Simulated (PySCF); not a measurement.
PySCF job for CH4FGaO2, SMILES C[O][Ga]([OH])[F], PBE/def2-TZVP. Geometry: PBE0-D3(BJ)/def2-SVP. The structure was generated by enumeration; whether it is a known compound was not checked. One conformer was computed; it need not be the lowest.

```python
import numpy as np
from pyscf import gto, scf, dft, lo
from pyscf.data import radii
from pyscf.prop.polarizability import rks as pol

mol = gto.M(
    atom='''
    Ga    0.04996146    0.29796239    0.18755067
    F     0.94318878    1.78912457    0.31904286
    O    -1.17870353   -0.09398612    1.39881758
    H    -1.26911976    0.58135923    2.07986775
    O     0.41318482   -0.76956653   -1.16068257
    C    -0.23579073   -1.99580910   -1.38215315
    H    -0.74397826   -1.98115052   -2.36182759
    H     0.50508305   -2.81357492   -1.40151363
    H    -0.99059517   -2.24231319   -0.61414417
    ''',
    basis='def2-TZVP',
    charge=0,
    spin=0,
    max_memory=1600,
    verbose=4,
)
mf = dft.RKS(mol, xc='pbe').density_fit(auxbasis='def2-universal-jkfit')
mf.grids.level = 3
mf.conv_tol = 1e-10
mf.max_cycle = 100
mf.kernel()
mf.analyze()

# [left out here: the lines that compute and print the populations, bond orders and multipoles]
```

Output:

```
PySCF version 2.14.0

[INPUT] verbose = 4
[INPUT] num. atoms = 9
[INPUT] num. electrons = 66
[INPUT] charge = 0
[INPUT] spin (= nelec alpha-beta = 2S) = 0
[INPUT] symmetry False subgroup None
[INPUT] Mole.unit = angstrom
[INPUT] Symbol           X                Y                Z      unit          X                Y                Z       unit  Magmom
[INPUT]  1 Ga     0.049961460000   0.297962390000   0.187550670000 AA    0.094413476183   0.563067312521   0.354419400779 Bohr   0.0
[INPUT]  2 F      0.943188780000   1.789124570000   0.319042860000 AA    1.782368477963   3.380955440030   0.602903627398 Bohr   0.0
[INPUT]  3 O     -1.178703530000  -0.093986120000   1.398817580000 AA   -2.227426853758  -0.177608026311   2.643382124427 Bohr   0.0
[INPUT]  4 H     -1.269119760000   0.581359230000   2.079867750000 AA   -2.398288765674   1.098609724688   3.930380422815 Bohr   0.0
[INPUT]  5 O      0.413184820000  -0.769566530000  -1.160682570000 AA    0.780806148628  -1.454269976332  -2.193372174856 Bohr   0.0
[INPUT]  6 C     -0.235790730000  -1.995809100000  -1.382153150000 AA   -0.445579902411  -3.771532595915  -2.611890915705 Bohr   0.0
[INPUT]  7 H     -0.743978260000  -1.981150520000  -2.361827590000 AA   -1.405915154030  -3.743831894340  -4.463207298542 Bohr   0.0
[INPUT]  8 H      0.505083050000  -2.813574920000  -1.401513630000 AA    0.954468634660  -5.316886029745  -2.648476920545 Bohr   0.0
[INPUT]  9 H     -0.990595170000  -2.242313190000  -0.614144170000 AA   -1.871953571617  -4.237357814600  -1.160564282298 Bohr   0.0

nuclear repulsion = 389.182598768423
number of shells = 76
number of NR pGTOs = 316
number of NR cGTOs = 196
basis = def2-TZVP
ecp = {}


******** <class 'pyscf.df.df_jk.DFRKS'> ********
method = DFRKS
initial guess = minao
damping factor = 0
level_shift factor = 0
DIIS = <class 'pyscf.scf.diis.CDIIS'>
diis_start_cycle = 1
diis_space = 8
diis_damp = 0
SCF conv_tol = 1e-10
SCF conv_tol_grad = None
SCF max_cycles = 100
direct_scf = False
[...]
MO #138 energy= 3.19897691128656   occ= 0
MO #139 energy= 3.2042458918251    occ= 0
MO #140 energy= 3.25417310236602   occ= 0
MO #141 energy= 3.2833196751475    occ= 0
MO #142 energy= 3.32000037292991   occ= 0
MO #143 energy= 3.34979428024624   occ= 0
MO #144 energy= 3.41932961348384   occ= 0
MO #145 energy= 3.46886959767706   occ= 0
MO #146 energy= 3.47020911542719   occ= 0
MO #147 energy= 3.49541062463815   occ= 0
MO #148 energy= 3.67241639472248   occ= 0
MO #149 energy= 3.88082252568069   occ= 0
MO #150 energy= 3.97357746400595   occ= 0
MO #151 energy= 4.07181275560524   occ= 0
MO #152 energy= 4.07477728193445   occ= 0
MO #153 energy= 4.16610094602798   occ= 0
MO #154 energy= 4.24142765828616   occ= 0
MO #155 energy= 4.39617464252522   occ= 0
MO #156 energy= 5.00222201260427   occ= 0
MO #157 energy= 5.019987556126     occ= 0
MO #158 energy= 5.04629129597327   occ= 0
MO #159 energy= 5.07031342893706   occ= 0
MO #160 energy= 5.07507365270148   occ= 0
MO #161 energy= 5.12251374994337   occ= 0
MO #162 energy= 5.25234001130901   occ= 0
MO #163 energy= 5.25738091824503   occ= 0
MO #164 energy= 5.27841646833865   occ= 0
MO #165 energy= 5.35969532265523   occ= 0
MO #166 energy= 5.4387890429774    occ= 0
MO #167 energy= 5.62892165049725   occ= 0
MO #168 energy= 5.77101009290519   occ= 0
MO #169 energy= 5.89414100225428   occ= 0
MO #170 energy= 6.09461413600371   occ= 0
MO #171 energy= 6.21213615959167   occ= 0
MO #172 energy= 6.32630854264594   occ= 0
MO #173 energy= 6.39000752534873   occ= 0
MO #174 energy= 6.40232601498797   occ= 0
MO #175 energy= 6.49586012732335   occ= 0
MO #176 energy= 6.63507808855468   occ= 0
MO #177 energy= 6.66017266664354   occ= 0
MO #178 energy= 6.75954747034352   occ= 0
MO #179 energy= 6.76115261141601   occ= 0
MO #180 energy= 6.76443530736156   occ= 0
MO #181 energy= 6.76887209843725   occ= 0
MO #182 energy= 6.77878525373464   occ= 0
MO #183 energy= 6.78895331674313   occ= 0
MO #184 energy= 6.82697396073923   occ= 0
MO #185 energy= 6.86560874094978   occ= 0
MO #186 energy= 6.91878956992572   occ= 0
MO #187 energy= 7.00853659806141   occ= 0
MO #188 energy= 8.15666308707278   occ= 0
MO #189 energy= 8.18736262443765   occ= 0
MO #190 energy= 8.37319386343678   occ= 0
MO #191 energy= 8.47938459661514   occ= 0
MO #192 energy= 8.66263619856986   occ= 0
MO #193 energy= 22.0432319702518   occ= 0
MO #194 energy= 43.0770791256976   occ= 0
MO #195 energy= 43.4049736578856   occ= 0
MO #196 energy= 56.4115852396383   occ= 0
 ** Mulliken pop on meta-lowdin orthogonal AOs  **
 ** Mulliken pop  **
pop of  0 Ga 1s           1.99997
pop of  0 Ga 2s           1.99954
pop of  0 Ga 3s           1.99439
pop of  0 Ga 4s           0.72370
pop of  0 Ga 5s           0.01040
pop of  0 Ga 6s           0.00082
pop of  0 Ga 2px          1.99995
pop of  0 Ga 2py          1.99995
pop of  0 Ga 2pz          1.99995
pop of  0 Ga 3px          1.99983
pop of  0 Ga 3py          1.99982
pop of  0 Ga 3pz          1.99982
pop of  0 Ga 4px          0.35968
pop of  0 Ga 4py          0.35328
pop of  0 Ga 4pz          0.38895
pop of  0 Ga 5px          0.00899
pop of  0 Ga 5py          0.01220
pop of  0 Ga 5pz          0.00939
pop of  0 Ga 6px          0.00014
pop of  0 Ga 6py          0.00014
pop of  0 Ga 6pz          0.00017
pop of  0 Ga 3dxy         1.99719
pop of  0 Ga 3dyz         1.99720
pop of  0 Ga 3dz^2        1.99835
pop of  0 Ga 3dxz         1.99613
pop of  0 Ga 3dx2-y2      1.99845
pop of  0 Ga 4dxy         0.00351
pop of  0 Ga 4dyz         0.00400
pop of  0 Ga 4dz^2        0.00524
pop of  0 Ga 4dxz         0.00327
pop of  0 Ga 4dx2-y2      0.00427
pop of  0 Ga 5dxy         0.00193
pop of  0 Ga 5dyz         0.00213
pop of  0 Ga 5dz^2        0.00352
pop of  0 Ga 5dxz         0.00172
pop of  0 Ga 5dx2-y2      0.00249
pop of  0 Ga 6dxy         0.00038
pop of  0 Ga 6dyz         0.00038
pop of  0 Ga 6dz^2        0.00051
pop of  0 Ga 6dxz         0.00046
pop of  0 Ga 6dx2-y2      0.00043
pop of  0 Ga 4f-3         0.00109
pop of  0 Ga 4f-2         0.00130
pop of  0 Ga 4f-1         0.00080
pop of  0 Ga 4f+0         0.00115
pop of  0 Ga 4f+1         0.00071
pop of  0 Ga 4f+2         0.00098
pop of  0 Ga 4f+3         0.00052
pop of  1 F 1s            1.99995
pop of  1 F 2s            1.85734
pop of  1 F 3s            0.00171
pop of  1 F 4s            0.00030
pop of  1 F 5s            0.00002
pop of  1 F 2px           1.87499
pop of  1 F 2py           1.79804
pop of  1 F 2pz           1.92471
pop of  1 F 3px           0.00141
pop of  1 F 3py           0.00114
pop of  1 F 3pz           0.00151
pop of  1 F 4px           0.00014
pop of  1 F 4py           0.00025
pop of  1 F 4pz           0.00007
pop of  1 F 3dxy          0.00172
pop of  1 F 3dyz          0.00074
pop of  1 F 3dz^2         0.00066
pop of  1 F 3dxz          0.00030
pop of  1 F 3dx2-y2       0.00125
pop of  1 F 4dxy          0.00032
pop of  1 F 4dyz          0.00010
pop of  1 F 4dz^2         0.00013
pop of  1 F 4dxz          0.00004
pop of  1 F 4dx2-y2       0.00019
pop of  1 F 4f-3          0.00002
pop of  1 F 4f-2          0.00001
pop of  1 F 4f-1          0.00002
pop of  1 F 4f+0          0.00001
pop of  1 F 4f+1          0.00001
pop of  1 F 4f+2          0.00000
pop of  1 F 4f+3          0.00004
pop of  2 O 1s            1.99993
pop of  2 O 2s            1.66394
pop of  2 O 3s            0.00299
pop of  2 O 4s            0.00064
pop of  2 O 5s            0.00006
pop of  2 O 2px           1.75259
pop of  2 O 2py           1.67781
pop of  2 O 2pz           1.55785
pop of  2 O 3px           0.00424
pop of  2 O 3py           0.00286
pop of  2 O 3pz           0.00419
pop of  2 O 4px           0.00031
pop of  2 O 4py           0.00029
pop of  2 O 4pz           0.00022
pop of  2 O 3dxy          0.00190
pop of  2 O 3dyz          0.00324
pop of  2 O 3dz^2         0.00054
pop of  2 O 3dxz          0.00141
pop of  2 O 3dx2-y2       0.00259
pop of  2 O 4dxy          0.00019
pop of  2 O 4dyz          0.00015
pop of  2 O 4dz^2         0.00006
pop of  2 O 4dxz          0.00025
pop of  2 O 4dx2-y2       0.00020
pop of  2 O 4f-3          0.00002
pop of  2 O 4f-2          0.00010
pop of  2 O 4f-1          0.00023
pop of  2 O 4f+0          0.00007
pop of  2 O 4f+1          0.00010
pop of  2 O 4f+2          0.00031
pop of  2 O 4f+3          0.00001
pop of  3 H 1s            0.63420
pop of  3 H 2s            0.00628
pop of  3 H 3s            0.00589
pop of  3 H 2px           0.00159
pop of  3 H 2py           0.00132
pop of  3 H 2pz           0.00104
pop of  4 O 1s            1.99993
pop of  4 O 2s            1.62647
pop of  4 O 3s            0.00267
pop of  4 O 4s            0.00047
pop of  4 O 5s            0.00005
pop of  4 O 2px           1.73374
pop of  4 O 2py           1.43272
pop of  4 O 2pz           1.70615
pop of  4 O 3px           0.00391
pop of  4 O 3py           0.00292
pop of  4 O 3pz           0.00415
pop of  4 O 4px           0.00023
pop of  4 O 4py           0.00017
pop of  4 O 4pz           0.00041
pop of  4 O 3dxy          0.00195
pop of  4 O 3dyz          0.00130
pop of  4 O 3dz^2         0.00188
pop of  4 O 3dxz          0.00156
pop of  4 O 3dx2-y2       0.00104
pop of  4 O 4dxy          0.00012
pop of  4 O 4dyz          0.00020
pop of  4 O 4dz^2         0.00019
pop of  4 O 4dxz          0.00017
pop of  4 O 4dx2-y2       0.00006
pop of  4 O 4f-3          0.00009
pop of  4 O 4f-2          0.00010
pop of  4 O 4f-1          0.00020
pop of  4 O 4f+0          0.00005
pop of  4 O 4f+1          0.00001
pop of  4 O 4f+2          0.00012
pop of  4 O 4f+3          0.00018
pop of  5 C 1s            1.99985
pop of  5 C 2s            1.01585
pop of  5 C 3s            0.00315
pop of  5 C 4s            0.00118
pop of  5 C 5s            0.00009
pop of  5 C 2px           1.07264
pop of  5 C 2py           0.87239
pop of  5 C 2pz           1.13521
pop of  5 C 3px           0.00406
pop of  5 C 3py           0.00488
pop of  5 C 3pz           0.00261
pop of  5 C 4px           0.00033
pop of  5 C 4py           0.00066
pop of  5 C 4pz           0.00041
pop of  5 C 3dxy          0.00227
pop of  5 C 3dyz          0.00220
pop of  5 C 3dz^2         0.00132
pop of  5 C 3dxz          0.00170
pop of  5 C 3dx2-y2       0.00244
pop of  5 C 4dxy          0.00019
pop of  5 C 4dyz          0.00009
pop of  5 C 4dz^2         0.00014
pop of  5 C 4dxz          0.00017
pop of  5 C 4dx2-y2       0.00003
pop of  5 C 4f-3          0.00017
pop of  5 C 4f-2          0.00014
pop of  5 C 4f-1          0.00007
pop of  5 C 4f+0          0.00016
pop of  5 C 4f+1          0.00100
pop of  5 C 4f+2          0.00003
pop of  5 C 4f+3          0.00057
pop of  6 H 1s            0.87728
pop of  6 H 2s            0.00434
pop of  6 H 3s            0.00267
pop of  6 H 2px           0.00019
pop of  6 H 2py           0.00015
pop of  6 H 2pz           0.00061
pop of  7 H 1s            0.87672
pop of  7 H 2s            0.00436
pop of  7 H 3s            0.00267
pop of  7 H 2px           0.00049
pop of  7 H 2py           0.00038
pop of  7 H 2pz           0.00009
pop of  8 H 1s            0.88682
pop of  8 H 2s            0.00441
pop of  8 H 3s            0.00258
pop of  8 H 2px           0.00043
pop of  8 H 2py           0.00023
pop of  8 H 2pz           0.00045
 [note: PySCF takes these on meta-Lowdin orbitals]
 ** Mulliken atomic charges  **
charge of    0Ga =      1.11081
charge of    1F =     -0.46714
charge of    2O =     -0.67926
charge of    3H =      0.34968
charge of    4O =     -0.52323
charge of    5C =     -0.12599
charge of    6H =      0.11475
charge of    7H =      0.11529
charge of    8H =      0.10508
Dipole moment(X, Y, Z, Debye): -1.18567, -0.98354,  0.65548
Mulliken charges [ 0.6377 -0.3268 -0.4813  0.3142 -0.295  -0.2175  0.12    0.1204  0.1283] spin [0. 0. 0. 0. 0. 0. 0. 0. 0.]
lowdin charges [ 0.0691 -0.0823 -0.1615  0.1775  0.048  -0.3788  0.1081  0.1083  0.1116] spin [0. 0. 0. 0. 0. 0. 0. 0. 0.]
meta_lowdin charges [ 1.1108 -0.4671 -0.6793  0.3497 -0.5232 -0.126   0.1147  0.1153  0.1051] spin [0. 0. 0. 0. 0. 0. 0. 0. 0.]
IAO charges [ 1.2137 -0.4995 -0.731   0.3684 -0.5643 -0.2054  0.1433  0.144   0.1308] spin [0. 0. 0. 0. 0. 0. 0. 0. 0.]
bond order Ga1-F2: Mayer 1.049, Wiberg (Lowdin) 1.570
bond order Ga1-O3: Mayer 1.196, Wiberg (Lowdin) 1.608
bond order Ga1-H4: Mayer 0.022, Wiberg (Lowdin) 0.105
bond order O3-H4: Mayer 0.886, Wiberg (Lowdin) 1.032
bond order Ga1-O5: Mayer 1.184, Wiberg (Lowdin) 1.466
bond order Ga1-C6: Mayer 0.046, Wiberg (Lowdin) 0.209
bond order O5-C6: Mayer 0.981, Wiberg (Lowdin) 1.578
bond order C6-H7: Mayer 0.963, Wiberg (Lowdin) 0.938
bond order C6-H8: Mayer 0.963, Wiberg (Lowdin) 0.938
bond order C6-H9: Mayer 0.961, Wiberg (Lowdin) 0.924
dipole / D [-1.1857 -0.9835  0.6555] traceless quadrupole (Buckingham) / D A [[-2.5575 -5.8095  2.314 ]
 [-5.8095 -0.9498  3.8232]
 [ 2.314   3.8232  3.5072]]
ESP charges [ 0.9965 -0.4154 -0.6902  0.3799 -0.4204 -0.1048  0.087   0.088   0.0795]
Isotropic polarizability 46.0815741682
Polarizability anisotropy 8.25518390676
 [note: PySCF takes this from the diagonal elements only, so it depends on the axes; the off-diagonal elements here (xy 2.69, xz -3.25, yz 8.13 bohr^3) make the true, rotation-invariant anisotropy much larger]
```

Self-consistency was reached.
